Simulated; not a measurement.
`CB(C)C=S` and `CB(C)[SiH2]Cl` differ in one atom or group.

PBE0-D4/def2-TZVP geometries, multiplicity 1. Each molecule was computed in one conformer, which needn't be the lowest.

```tsv
property	`CB(C)C=S`
HOMO energy (B3LYP/def2-TZVPP) / eV	-6.11
HOMO–LUMO gap (PBE0/def2-TZVPP) / eV	4.10
HOMO–LUMO gap (ωB97M-V/def2-TZVPP) / eV	8.46
LUMO energy (ωB97M-V/def2-TZVPP) / eV	-0.06
HOMO–LUMO gap (B3LYP/def2-TZVPP) / eV	3.69
HOMO–LUMO gap (PBE/def2-TZVPP) / eV	1.98
```

Question: Give the same properties after the change, and the shifts. (Estimate.)

Answer: the program gave:
```csv
property,`CB(C)[SiH2]Cl`,shift
HOMO energy (B3LYP/def2-TZVPP) / eV,-7.46,-1.35
HOMO–LUMO gap (PBE0/def2-TZVPP) / eV,6.07,1.97
HOMO–LUMO gap (ωB97M-V/def2-TZVPP) / eV,10.17,1.71
LUMO energy (ωB97M-V/def2-TZVPP) / eV,0.41,0.47
HOMO–LUMO gap (B3LYP/def2-TZVPP) / eV,5.71,2.02
HOMO–LUMO gap (PBE/def2-TZVPP) / eV,3.89,1.91
```

With PBE0 the HOMO falls by 1.32 eV and the LUMO rises by 0.66 eV, so the gap widens by about 1.98 eV. PBE moves the HOMO by -1.28 eV and ωB97M-V by -1.25 eV.

B3LYP here is the variant with VWN-RPA as its local correlation; programs differ in this.

Positive LUMOs are unbound, so they and the gaps depend on the basis.

Wall times of runs on species here (12 to 13 atoms): PBE0-D4/def2-TZVPP single point (2 runs), 3.1 to 4.3 s each; wB97M-V/def2-TZVPP single point (2 runs), 12 to 15 s each; PBE0-D4/def2-TZVP relaxation (2 runs), 59 s to 3.9 min each. They ran on 4 threads of Arm Neoverse V1. The hosts were shared, so the times are rough. The program was a development build.
